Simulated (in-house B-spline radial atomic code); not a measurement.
Checks on a self-consistent run for At XXXVII (At36+), [Kr] 4d10 (4f5/2)3. Computed with a B-spline radial code for spherical atoms: Dirac-Hartree-Fock, average of the jj configuration, Fermi nucleus of rms radius 5.53912 fm.

```json
{"orbital": "1s1/2", "q": "2", "ε (Eh)": "-3593.79394", "<1/r>": "107.136", "<r²>": "0.000325271", "small-component weight": "0.10609"}
{"orbital": "2s1/2", "q": "2", "ε (Eh)": "-699.64112", "<1/r>": "26.6717", "<r²>": "0.0048524", "small-component weight": "0.024646"}
{"orbital": "2p1/2", "q": "2", "ε (Eh)": "-673.66642", "<1/r>": "26.5797", "<r²>": "0.0034051", "small-component weight": "0.024711"}
{"orbital": "2p3/2", "q": "4", "ε (Eh)": "-578.00940", "<1/r>": "20.7893", "<r²>": "0.00457733", "small-component weight": "0.021514"}
{"orbital": "3s1/2", "q": "2", "ε (Eh)": "-212.11983", "<1/r>": "9.82597", "<r²>": "0.0310368", "small-component weight": "0.0084426"}
{"orbital": "3p1/2", "q": "2", "ε (Eh)": "-200.56722", "<1/r>": "9.71707", "<r²>": "0.0281667", "small-component weight": "0.0083661"}
{"orbital": "3p3/2", "q": "4", "ε (Eh)": "-178.38993", "<1/r>": "8.21726", "<r²>": "0.034131", "small-component weight": "0.007479"}
{"orbital": "3d3/2", "q": "4", "ε (Eh)": "-159.96681", "<1/r>": "8.08345", "<r²>": "0.0259458", "small-component weight": "0.007304"}
{"orbital": "3d5/2", "q": "6", "ε (Eh)": "-155.12869", "<1/r>": "7.76739", "<r²>": "0.0274469", "small-component weight": "0.0070842"}
{"orbital": "4s1/2", "q": "2", "ε (Eh)": "-86.13380", "<1/r>": "4.39978", "<r²>": "0.134898", "small-component weight": "0.0032577"}
{"orbital": "4p1/2", "q": "2", "ε (Eh)": "-81.03468", "<1/r>": "4.31205", "<r²>": "0.134009", "small-component weight": "0.0031834"}
{"orbital": "4p3/2", "q": "4", "ε (Eh)": "-74.49848", "<1/r>": "3.8191", "<r²>": "0.155338", "small-component weight": "0.0028962"}
{"orbital": "4d3/2", "q": "4", "ε (Eh)": "-66.29550", "<1/r>": "3.67708", "<r²>": "0.150493", "small-component weight": "0.0027331"}
{"orbital": "4d5/2", "q": "6", "ε (Eh)": "-64.67500", "<1/r>": "3.55472", "<r²>": "0.157413", "small-component weight": "0.0026353"}
{"orbital": "4f5/2", "q": "3", "ε (Eh)": "-55.12672", "<1/r>": "3.36626", "<r²>": "0.135564", "small-component weight": "0.0023843"}
```

Electron-electron repulsion V_ee = 5386.3153 hartree.

What total energy follows from the eigenvalues?

The eigenvalues count the repulsion twice, so E = Σqε - V_ee = -16806.757 - 5386.315 = -22193.072 hartree; the run printed -22193.072.

Does the Dirac virial theorem hold?

For a point nucleus E = -2c²Σq·w, with w the small-component weight. Here Σq·w = 0.59057 and c = 137.0360, so the ratio E/(-2c²Σq·w) is 1.000563; the finite nucleus accounts for the departure from 1.

What diamagnetic shielding (Lamb formula) and susceptibility (Langevin formula) do the radii give?

σ = (α²/3)Σq<1/r> = 633.661/(3·137.036²) = 11248 ppm, and χ = -0.79199×10⁻⁶·Σq<r²> = -2.908×10⁻⁶ cm³/mol with Σq<r²> = 3.6712 bohr². Both are non-relativistic formulas without the paramagnetism of open shells; for so heavy an element the full relativistic shielding is larger by tens of per cent and can be twice as large.

Run time: the calculation behind this took 0.71 s (wall time) on one thread (processor not recorded).
